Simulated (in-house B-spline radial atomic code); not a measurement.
## Two electrons outside the [Xe] 4f14 core: Bh³⁷⁺

Computed with a B-spline radial code for spherical atoms: configuration interaction (CI) of the two valence electrons in the field of the frozen Dirac-Fock core, alone and with many-body perturbation theory for the core (screened one- and two-electron correlation potentials), Breit and QED terms; no-pair Dirac Hamiltonian, finite nucleus. Labels give the configuration (outer n counted up each series) and the leading LS term, or the jj pair where no LS term holds 70 %.

The configuration is carried over from the isoelectronic series.

Excitation energies (eV):

```tsv
level	purity of the LS term	CI alone	CI + MBPT + Breit + QED
5d2 3F2	0.716	0	0
5d2 (3/2,3/2)0	0.675 (3P)	6.6295	6.6306
5d2 3F3	0.998	?	?
5d2 (3/2,5/2)2	0.499 (3P)	33.063	32.927
5d2 3P1	0.998	34.16	33.978
5d2 1G4	0.733	?	?
5d2 3F4	0.735	62.666	62.424
5d2 (5/2,5/2)2	0.475 (1D)	64.861	64.706
5d2 (5/2,5/2)0	0.674 (1S)	71.501	71.619
```

**Question.** Where does 5d2 3F3 lie?

**Answer.** 30.084 eV in CI alone and 30.011 eV with all corrections.

**Question.** Where does 5d2 1G4 lie?

**Answer.** 34.532 eV in CI alone and 34.197 eV with all corrections.

**Question.** What is the first ionisation energy?

**Answer.** 1282.1 eV to the 5d3/2 state of the next ion (1279.8 eV from CI alone). NIST lists 1280 ± 4 eV (tabulated theory).

Cost: the run behind this needed 66 s of wall time on one thread (processor not recorded).
